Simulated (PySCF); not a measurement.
# Finite-field polarisability of K⁺ (potassium, charge +1)

[Ar], closed-shell 1S. Computed with PySCF 2.14 in def2-QZVPPD (11s6p4d3f, 70 functions), with the non-relativistic Hamiltonian (point nucleus). Frozen: [Ne]. Energy changes in a uniform field (μhartree):

```json
{"axis": "x", "F (au)": "0.0061", "HF": "-100.267", "MP2": "-101.697", "CCSD": "-101.593", "CCSD(T)": "-101.811"}
{"axis": "x", "F (au)": "0.0122", "HF": "-401.126", "MP2": "-406.854", "CCSD": "-406.439", "CCSD(T)": "-407.313"}
```

(1) Derive α along x at CCSD(T) from the two fields.

(2) And the mean polarisability at each level?

Results:

(1) With ΔE = −αF²/2 − γF⁴/24, α = −(16 ΔE(F) − ΔE(2F))/(6F²) = 5.472 bohr³.

(2) HF 5.389, MP2 5.466, CCSD 5.460, CCSD(T) 5.472 bohr³.
